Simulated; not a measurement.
Values are calculated unless marked as measured or tabulated.
Am+, 94 electrons, occupied as [Rn] 5f6 7s2 (not the ground configuration). Code: a radial shooting solver on a logarithmic mesh with Libxc functionals. Model: Dirac Kohn-Sham, PBE, spin-unpolarised, spherical densities, finite nucleus; open shells fill j = l - 1/2 first; Fermi nuclear charge, rms radius 5.9048 fm.

Radial electron density D(r) = 4 pi r^2 rho(r):

| r (bohr) | D(r) (e/bohr) |
|---|---|
| 0.0006209 | 14.59 |
| 0.0008483 | 22.10 |
| 0.001168 | 33.17 |
| 0.001596 | 48.10 |
| 0.002198 | 68.17 |
| 0.003003 | 91.82 |
| 0.004135 | 117.6 |
| 0.005649 | 139.0 |
| 0.007779 | 149.9 |
| 0.01063 | 145.8 |
| 0.01464 | 133.8 |
| 0.02016 | 134.2 |
| 0.02754 | 159.1 |
| 0.03792 | 184.6 |
| 0.0518 | 171.4 |
| 0.07134 | 150.1 |
| 0.09746 | 173.7 |
| 0.1342 | 167.3 |
| 0.1834 | 116.8 |
| 0.2525 | 129.3 |
| 0.345 | 109.5 |
| 0.4751 | 53.58 |
| 0.649 | 42.57 |
| 0.8938 | 28.55 |
| 1.221 | 15.90 |
| 1.682 | 8.442 |
| 2.297 | 3.182 |
| 3.164 | 1.208 |
| 4.322 | 0.4861 |
| 5.952 | 0.08953 |
| 8.131 | 0.005334 |

D(r) has 4 maxima, at r = 0.00829, 0.0401, 0.113, 0.276 bohr, and minima at 0.0173, 0.0708, 0.199 bohr, inside which lie 2.10, 10.86, 30.21 electrons.

Run time: the run behind this took 0.22 s of wall time on one thread (processor not recorded).
